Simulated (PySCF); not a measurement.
Cl$_{2}$Hg, triplet, geometry from GFN2-xTB (such geometries of metal compounds can be far from the true shape) (a higher spin typed on purpose: for a closed-shell molecule this is an excited state) (core potentials on Hg).

Input for PySCF:
```python
from pyscf import gto, scf, dft

mol = gto.M(
    atom='''
Hg   -0.522623    0.061859   -0.510251
Cl    2.162806    0.084353    0.272731
Cl    0.296596   -0.375452    2.128448
''',
    basis='def2-svp',
    ecp={'Hg': 'def2-svp'},
    charge=0,
    spin=2,
    verbose=4,
)

mf = dft.UKS(mol)
mf.xc = 'pw6b95'
mf.kernel()
```

Q: What is the computed HOMO energy (PySCF with PW6B95/def2-SVP)?

A: -7.77 eV

Q: Give the number of basis functions at the level PW6B95/def2-SVP.

A: 68

Q: Predict the <S^2> from PW6B95/def2-SVP.

A: 2.006

Q: What is the computed dipole moment (PW6B95/def2-SVP)?

A: 3.76 D

These values belong to the state on which the SCF converged, which isn't shown to be the lowest.
